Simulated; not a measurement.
The structure below was handed to an optimiser as a first guess. C2H10Ge2 (intended: SMILES [CH3][GeH]([CH3])[GeH3]), torsions set: H5-C1-Ge2-Ge4 = -60 deg, Ge4-Ge2-C3-H9 = -120 deg, C1-Ge2-Ge4-H12 = 60 deg.

```xyz
14

C      0.2118     1.7080     0.8315
Ge     0.5961     0.0321    -0.0747
C     -0.0459     0.1273    -1.9068
Ge    -0.5196    -1.7532     1.0609
H     -0.8826     1.8891     0.8243
H      0.7288     2.5377     0.3073
H      0.5712     1.6510     1.8794
H      2.1247    -0.2223    -0.0718
H      0.8037    -0.0225    -2.6040
H     -0.8061    -0.6634    -2.0727
H     -0.5016     1.1227    -2.0861
H     -2.0471    -1.4911     1.0482
H     -0.0171    -1.8244     2.5254
H     -0.2162    -3.0908     0.3390
```
Charge 0, spin multiplicity 1.

Task: Where does a relaxation with B3LYP (VWN5)-D3(BJ)/def2-TZVP, restricted as run take it?

Result: After 18 energy evaluations the energy has fallen by 0.143 eV and the intended bonds are there. The end point (Cs): minimum. The set torsions now read -60, -60, 60°.

Final geometry:
Bond lengths (Å): C1–Ge2 1.973, C1–H5 1.090, C1–H6 1.091, C1–H7 1.090, Ge2–C3 1.973, Ge2–Ge4 2.441, Ge2–H8 1.548, C3–H9 1.090, C3–H10 1.090, C3–H11 1.091, Ge4–H12 1.544, Ge4–H13 1.542, Ge4–H14 1.542; angles (°): Ge2–C1–H5 110.0, Ge2–C1–H6 110.0, Ge2–C1–H7 110.7, H5–C1–H6 108.7, H5–C1–H7 108.7, H6–C1–H7 108.7, C1–Ge2–C3 109.7, C1–Ge2–Ge4 110.1, C1–Ge2–H8 109.0, C3–Ge2–Ge4 110.1, C3–Ge2–H8 109.0, Ge4–Ge2–H8 108.9, Ge2–C3–H9 110.7, Ge2–C3–H10 110.1, Ge2–C3–H11 110.0, H9–C3–H10 108.7, H9–C3–H11 108.7, H10–C3–H11 108.7, Ge2–Ge4–H12 110.5, Ge2–Ge4–H13 111.6, Ge2–Ge4–H14 111.6, H12–Ge4–H13 107.6, H12–Ge4–H14 107.6, H13–Ge4–H14 107.9.

Bonds are judged by distance (1.2 times the sum of covalent radii, 1.32 for bridging hydrogen, 1.5 where pieces are held stiffly; atoms across a flat four-ring of two O, N, S or halogen bridges, and doubly bridged s-block atoms, are not joined).
